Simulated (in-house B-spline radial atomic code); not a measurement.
Configurations of the bohrium ion Bh⁶⁺, with energies counted from [Rn] 5f14 6d1. Method: Dirac-Hartree-Fock, average of configuration, Fermi nucleus of rms radius 5.97332 fm. Calculated with a B-spline radial code for spherical atoms. Energies include first-order Breit, QED and recoil terms.

Occupations are held fixed; configurations that lie above the ionisation limit could autoionise.

```
                       configuration  E - E(ref) (eV)  highest orbital  its <r> (bohr)
                       [Rn] 5f14 6g1           53.555            6g7/2           5.984
                       [Rn] 5f14 8f1           54.744            8f7/2           7.242
                      [Rn] 5f14 10p1           57.336           10p3/2           9.516
                   [Rn] 5f13 6d1 7p1            61.66            7p3/2           2.753
                   [Rn] 5f13 5g1 6d1           88.184            5g7/2           3.705
[Xe] 4f14 5d10 5f14 6s2 6p5 6d1 10s1           106.53           10s1/2           8.362
 [Xe] 4f14 5d10 5f14 6s2 6p5 6d1 7g1           109.65            7g7/2           8.593
[Xe] 4f13 5d10 5f14 6s2 6p6 6d1 10g1            884.5           10g7/2            19.2
```

**Question.** Order these further configurations by energy, lowest first.
A. [Xe] 4f14 5d10 5f14 6s2 6p5 6d1 9g1
B. [Rn] 5f13 6d1 7s1
C. [Xe] 4f13 5d10 5f14 6s2 6p6 6d1 8s1
D. [Xe] 4f14 5d10 5f14 6s2 6p5 6d1 7f1
E. [Xe] 4f14 5d10 5f14 6s2 6p5 6d2

**Answer.** B (47.449 eV), E (50.319 eV), D (97.981 eV), A (115.22 eV), C (853.31 eV).

**Question.** How far above the reference does [Xe] 4f14 5d10 5f14 5g1 6s2 6p5 6d1 lie?

**Answer.** 96.469 eV; its least bound orbital is 5g7/2 with <r> = 3.715 bohr.

**Question.** How far above the reference does [Xe] 4f13 5d10 5f14 6s2 6p6 6d1 10p1 lie?

**Answer.** 876.07 eV; its least bound orbital is 10p3/2 with <r> = 9.441 bohr.

**Question.** How far above the reference does [Rn] 5f14 7g1 lie?

**Answer.** 58.552 eV; its least bound orbital is 7g7/2 with <r> = 8.666 bohr.

Time and hardware: 17 timed runs behind this needed 1.5 to 4.3 s of wall time each (median 3.2 s), on one thread (processor not recorded).
